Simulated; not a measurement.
`O[SiH2]OCF` + `CC(=N)O` → `CC(=N)O[SiH2]O` + `OCF`  (ligand exchange at the Si–O bond)

Computed with an electronic-structure code on PBE0-D4/def2-TZVP structures; ΔE is electronic, products minus reactants. CBS: MP2 limit from def2 TZ/QZ plus the TZ coupled-cluster correction, frozen cores. DFT in def2-TZVPP. B3LYP here is the variant with VWN-RPA as its local correlation; programs differ in this. Each species was taken in one conformer, which may not be the lowest.

```json
{"level": "PBE-D4", "ΔE (kJ/mol)": "-10.6", "difference from CCSD(T)/CBS": "-0.3"}
{"level": "r2SCAN-D4", "ΔE (kJ/mol)": "-9.4", "difference from CCSD(T)/CBS": "0.9"}
{"level": "B3LYP-D4", "ΔE (kJ/mol)": "-9.2", "difference from CCSD(T)/CBS": "1.1"}
{"level": "r2SCAN", "ΔE (kJ/mol)": "-8.4", "difference from CCSD(T)/CBS": "1.9"}
{"level": "SCS-MP2/def2-TZVPP", "ΔE (kJ/mol)": "-9.4", "difference from CCSD(T)/CBS": "0.9"}
{"level": "CCSD/def2-TZVPP", "ΔE (kJ/mol)": "-9.4", "difference from CCSD(T)/CBS": "0.9"}
{"level": "CCSD(T)/def2-TZVPP", "ΔE (kJ/mol)": "-11.2", "difference from CCSD(T)/CBS": "-0.9"}
{"level": "MP2/def2-QZVPP", "ΔE (kJ/mol)": "-10.9", "difference from CCSD(T)/CBS": "-0.6"}
{"level": "HF/CBS(def2)", "ΔE (kJ/mol)": "-2.1", "difference from CCSD(T)/CBS": "8.2"}
{"level": "CCSD/CBS(def2)", "ΔE (kJ/mol)": "-8.4", "difference from CCSD(T)/CBS": "1.9"}
{"level": "CCSD(T)/CBS", "ΔE (kJ/mol)": "-10.3", "difference from CCSD(T)/CBS": "0"}
```

Largest T1 diagnostic among the species: 0.013.

In def2-TZVPP, CCSD(T) changes the Hartree–Fock value by −8.8 kJ/mol (the triples alone add −1.9 kJ/mol) and MP2 changes it by −9.1 kJ/mol. The D4 term adds −4.9 kJ/mol with B3LYP and −2.7 kJ/mol with PBE0; it sums over pairs of atoms, weighted by their polarisabilities, and B3LYP, whose exchange is more repulsive, gets the larger term.

CCSD(T)/CBS has its own doubt, a few kJ/mol and more with outer-core shells, so smaller differences from it don't rank the levels.

Wall-clock times of runs on species here (6 to 13 atoms): PBE-D4/def2-TZVPP single point (4 runs), 0.85 to 3.4 s each on 2 to 4 threads, plus one NVIDIA H100 GPU for one of the runs; PBE0-D4/def2-TZVP vibrational analysis (2 runs), 24 to 94 s each on 2 threads. They ran on various AMD EPYC and Arm Neoverse processors (where recorded). Some hosts and some GPUs were shared, and the program was a development build.
